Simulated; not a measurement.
The numbers below are computed, except where a source is named.
Species: Rg. Configuration: [Rn] 5f14 6d10 7s1 (a chosen configuration; the ground configuration is not known).

Code: a radial shooting solver on a logarithmic mesh with Libxc functionals. Model: scalar-relativistic Kohn-Sham, PBE, spin-polarised, spherical densities, finite nucleus; open shells are filled with parallel spins first (spin-orbit coupling, left out, can overturn this in heavy ions); Fermi nuclear charge, rms radius 6.05 fm (estimated from 0.836 A^(1/3) + 0.57 fm).

Energy parts (eV):
total: -1245768.69
kinetic: 1635540.11
electron-nucleus: -3308583.05
Hartree: 445531.47
exchange-correlation: -18257.22

Orbitals (lengths in bohr, moments of r in powers of bohr; r(90%) holds 90 % of the orbital's charge):
| orbital | occ. | eigenvalue (eV) | <r^4> | r(90%) |
|---|---|---|---|---|
| 1s up | 1 | -187480.3 | 6.596e-08 | 0.0190 |
| 1s down | 1 | -187480.3 | 6.596e-08 | 0.0190 |
| 2s up | 1 | -37987.11 | 8.079e-06 | 0.0663 |
| 2s down | 1 | -37987.11 | 8.079e-06 | 0.0663 |
| 2p up | 3 | -28732.35 | 9.642e-06 | 0.0692 |
| 2p down | 3 | -28732.34 | 9.642e-06 | 0.0692 |
| 3s up | 1 | -10147.85 | 0.0002874 | 0.161 |
| 3s down | 1 | -10147.84 | 0.0002874 | 0.161 |
| 3p up | 3 | -7675.368 | 0.0004212 | 0.178 |
| 3p down | 3 | -7675.361 | 0.0004212 | 0.178 |
| 3d up | 5 | -6143.154 | 0.0003394 | 0.169 |
| 3d down | 5 | -6143.148 | 0.0003394 | 0.169 |
| 4s up | 1 | -2876.116 | 0.005375 | 0.333 |
| 4s down | 1 | -2876.107 | 0.005375 | 0.333 |
| 4p up | 3 | -2075.800 | 0.008655 | 0.376 |
| 4p down | 3 | -2075.789 | 0.008655 | 0.376 |
| 4d up | 5 | -1492.651 | 0.01054 | 0.397 |
| 4d down | 5 | -1492.639 | 0.01054 | 0.397 |
| 4f up | 7 | -947.0542 | 0.009657 | 0.390 |
| 4f down | 7 | -947.0428 | 0.009656 | 0.390 |
| 5s up | 1 | -732.7575 | 0.07851 | 0.649 |
| 5s down | 1 | -732.7447 | 0.07850 | 0.649 |
| 5p up | 3 | -467.4464 | 0.1429 | 0.754 |
| 5p down | 3 | -467.4303 | 0.1429 | 0.754 |
| 5d up | 5 | -256.3561 | 0.2478 | 0.868 |
| 5d down | 5 | -256.3319 | 0.2478 | 0.868 |
| 5f up | 7 | -63.1196 | 0.6565 | 1.10 |
| 5f down | 7 | -63.0904 | 0.6552 | 1.10 |
| 6s up | 1 | -125.8110 | 1.428 | 1.34 |
| 6s down | 1 | -125.7853 | 1.426 | 1.34 |
| 6p up | 3 | -56.1270 | 3.830 | 1.72 |
| 6p down | 3 | -56.0556 | 3.793 | 1.71 |
| 6d up | 5 | -6.5372 | 33.30 | 2.90 |
| 6d down | 5 | -6.1515 | 32.63 | 2.87 |
| 7s up | 1 | -8.6093 | 91.05 | 3.80 |
| 7s down | 0 | -7.9828 | 94.63 | 3.83 |

The highest occupied level is 6d down at -6.152 eV. The configuration is held as typed, so some empty levels lie below it. Spin moment in Bohr magnetons: 1. Summed over all electrons, <r^2> = 78.25 bohr^2, which gives a Langevin (diamagnetic) susceptibility term of -62 x 10^-6 cm^3/mol. The density falls to 0.001 e/bohr^3 at r = 4.35 bohr.

The run behind this took 0.49 s (wall time) on one thread (processor not recorded).
